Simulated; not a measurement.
Species: the nobelium ion No8+. Configuration: [Rn] 5f8 (the NIST ground configuration). Method: non-relativistic Kohn-Sham, TPSS, spin-polarised, spherical densities, point nucleus; open shells are filled with parallel spins first (spin-orbit coupling, left out, can overturn this in heavy ions); meta-GGA in the generalised Kohn-Sham scheme; relativity is left out, which matters for an element this heavy; computed with a radial shooting solver on a logarithmic mesh with Libxc functionals.

Unscreened Slater integrals over Kohn-Sham orbitals (eV). They are taken over the spin-up orbitals.

| integral | value |
|---|---|
| F0(6p,6p) | 17.641 |
| F2(6p,6p) | 9.7926 |
| F0(6p,5f) | 20.668 |
| F2(6p,5f) | 8.2235 |
| G2(6p,5f) | 3.4974 |
| G4(6p,5f) | 2.9137 |
| F0(6p,6s) | 18.204 |
| G1(6p,6s) | 12.742 |
| F0(5f,5f) | 29.230 |
| F2(5f,5f) | 15.049 |
| F4(5f,5f) | 10.062 |
| F6(5f,5f) | 7.4847 |
| F0(5f,6s) | 21.757 |
| G3(5f,6s) | 3.8636 |
| F0(6s,6s) | 18.848 |

Derived for the open shells (J is the average intra-shell exchange parameter used in DFT+U). 5f: F4/F2 = 0.669, F6/F2 = 0.497, J = (286 F2 + 195 F4 + 250 F6)/6435 = 1.265 eV.

Timing: the run behind this needed 0.36 s of wall time on one thread (processor not recorded).
